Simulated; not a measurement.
All-electron atom: Fm XXX in [Xe] 4f14 5d3.

Method: scalar-relativistic Kohn-Sham, exchange-only LDA, spin-polarised, spherical densities, point nucleus; open shells are filled with parallel spins first (spin-orbit coupling, left out, can overturn this in heavy ions); computed with a radial shooting solver on a logarithmic mesh with Libxc functionals.

Energy parts (hartree):
part                   energy
total             -34360.4709
kinetic            42302.1982
electron-nucleus  -86552.5407
Hartree            10381.3277
exchange            -491.4561

Orbitals (lengths in bohr, moments of r in powers of bohr; <r^-3> diverges for s and p1/2; r(max) is where P^2 peaks):
orbital	occ.	eigenvalue (hartree)	<r^4>	r(max)	<r>	<r^-3>
1s up	1	-5281.406	1.230e-07	0.006893	0.01197	-
1s down	1	-5281.405	1.230e-07	0.006893	0.01197	-
2s up	1	-1044.990	0.00001613	0.04217	0.05023	-
2s down	1	-1044.951	0.00001613	0.04217	0.05023	-
2p up	3	-843.9460	0.00001625	0.03709	0.04812	68390
2p down	3	-843.9104	0.00001625	0.03709	0.04812	68390
3s up	1	-292.7287	0.0005664	0.1202	0.1299	-
3s down	1	-292.7060	0.0005664	0.1202	0.1299	-
3p up	3	-238.0235	0.0007282	0.1253	0.1363	17190
3p down	3	-237.9997	0.0007281	0.1253	0.1363	17190
3d up	5	-197.0990	0.0005681	0.1028	0.1245	1754
3d down	5	-197.0667	0.0005681	0.1028	0.1245	1754
4s up	1	-99.17817	0.01079	0.2659	0.2778	-
4s down	1	-99.13817	0.01078	0.2659	0.2778	-
4p up	3	-81.26781	0.01563	0.2884	0.3028	4793
4p down	3	-81.22681	0.01560	0.2885	0.3027	4794
4d up	5	-65.61095	0.01877	0.2902	0.3116	456.2
4d down	5	-65.56307	0.01870	0.2902	0.3114	456.4
4f up	7	-49.87982	0.01796	0.2466	0.2988	106.6
4f down	7	-49.83164	0.01785	0.2466	0.2985	106.8
5s up	1	-43.49634	0.1446	0.5302	0.5410	-
5s down	1	-43.31689	0.1438	0.5293	0.5400	-
5p up	3	-37.18185	0.2154	0.5857	0.5964	1476
5p down	3	-36.97723	0.2146	0.5847	0.5956	1484
5d up	3	-31.12231	0.3037	0.6315	0.6455	135.8
5d down	0	-30.90816	0.3035	0.6304	0.6450	136.3

The highest occupied level is 5d up at -846.88 eV. For comparison, the ionisation energy in NIST's Atomic Spectra Database is 871 eV (theoretical). In exact Kohn-Sham theory the highest level is minus the ionisation energy, but local and semilocal functionals leave it too shallow, through self-interaction and a potential that decays too fast; potentials with the right tail come closer. Summed over all electrons, <r^2> = 8.162 bohr^2, which gives a Langevin (diamagnetic) susceptibility term of -6.46 x 10^-6 cm^3/mol. The density falls to 0.001 e/bohr^3 at r = 1.46 bohr. Spin moment in Bohr magnetons: 3.

Time and hardware: the calculation behind this took 0.31 s of wall time on one thread (processor not recorded).
